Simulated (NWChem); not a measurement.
|  | SMILES | formula | geometry optimised at |
|---|---|---|---|
| A | B | BH3 | PBE-D3(BJ)/def2-SVP |
| B | C#C/C(=C\Cl)F | C4H2ClF | PBE0/def2-SVP |
| C | CC#C[SiH2]F | C3H5FSi | B3LYP/6-31G* (spherical d) |
| D | F[SiH2]CC#N | C2H4FNSi | PBE0/def2-SVP |

**Question.** Rank by dipole moment, lowest first, as NWChem gives it at PBE0/cc-pVDZ. Flexible species stand in one conformer each, which need not be the lowest.

**Answer.** A (0.00 D), B (0.61 D), C (2.78 D), D (4.19 D)
